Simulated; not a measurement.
Values are calculated unless marked as measured or tabulated.
All-electron atom: N2+ in [He] 2s2 2p1 (the NIST ground configuration).

Code: a radial shooting solver on a logarithmic mesh with Libxc functionals. Model: non-relativistic Kohn-Sham, r2SCAN, spin-polarised, spherical densities, point nucleus; open shells are filled with parallel spins first; meta-GGA in the generalised Kohn-Sham scheme.

Energy parts (hartree):
| part | energy |
|---|---|
| total | -52.89865 |
| kinetic | 52.78453 |
| electron-nucleus | -118.26396 |
| Hartree | 18.33261 |
| exchange-correlation | -5.75183 |

Orbitals (lengths in bohr, moments of r in powers of bohr; r(max) is where P^2 peaks):
| orbital | occ. | eigenvalue (hartree) | r(max) |
|---|---|---|---|
| 1s up | 1 | -15.75771 | 0.1485 |
| 1s down | 1 | -15.71964 | 0.1483 |
| 2s up | 1 | -1.88467 | 0.9533 |
| 2s down | 1 | -1.76785 | 0.9670 |
| 2p up | 1 | -1.41805 | 0.8639 |
| 2p down | 0 | -1.30123 | 0.8903 |

The highest occupied level is 2p up at -38.587 eV. Virial ratio -V/T = 2.00216. Summed over all electrons, <r^2> = 4.979 bohr^2, which gives a Langevin (diamagnetic) susceptibility term of -3.94 x 10^-6 cm^3/mol. The electron density at the nucleus is 209.7 e/bohr^3. The density falls to 0.001 e/bohr^3 at r = 2.67 bohr. The spin density at the nucleus is 0.0274 e/bohr^3 (1s -0.3757, 2s 0.4031), a Fermi contact field of 1.44 T.

Time and hardware: the run behind this needed 0.09 s on one thread (processor not recorded).
